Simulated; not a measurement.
Results of a calculation; reference values are marked as such.
The protactinium ion Pa88+, 3 electrons, occupied as [He] 2s1.

Code: a radial shooting solver on a logarithmic mesh with Libxc functionals. Model: scalar-relativistic Kohn-Sham, PBE, spin-polarised, spherical densities, point nucleus; open shells are filled with parallel spins first (spin-orbit coupling, left out, can overturn this in heavy ions).

Energy parts (hartree):
part                       energy
total                 -10586.6667
kinetic                14033.1779
electron-nucleus      -24732.0591
Hartree                  193.4776
exchange-correlation     -81.2631

Orbitals (lengths in bohr, moments of r in powers of bohr; <r^-3> diverges for s and p1/2):
[
 {"orbital": "1s up", "occ.": "1", "eigenvalue (hartree)": "-4621.605", "<r^-3>": "-", "<r^2>": "0.0002670", "<r>": "0.01380", "<1/r>": "121.0"},
 {"orbital": "1s down", "occ.": "1", "eigenvalue (hartree)": "-4620.235", "<r^-3>": "-", "<r^2>": "0.0002670", "<r>": "0.01380", "<1/r>": "121.0"},
 {"orbital": "2s up", "occ.": "1", "eigenvalue (hartree)": "-1173.179", "<r^-3>": "-", "<r^2>": "0.003722", "<r>": "0.05601", "<1/r>": "29.71"}
]

The highest occupied level is 2s up at -31924 eV. Summed over all electrons, <r^2> = 0.004256 bohr^2, which gives a Langevin (diamagnetic) susceptibility term of -0.00337 x 10^-6 cm^3/mol. The density falls to 0.001 e/bohr^3 at r = 0.22 bohr. For comparison, the ionisation energy in NIST's Atomic Spectra Database is 31972 eV (theoretical). In exact Kohn-Sham theory the highest level is minus the ionisation energy, but local and semilocal functionals leave it too shallow, through self-interaction and a potential that decays too fast; potentials with the right tail come closer.

The calculation behind this needed 0.05 s of wall time on one thread (processor not recorded).
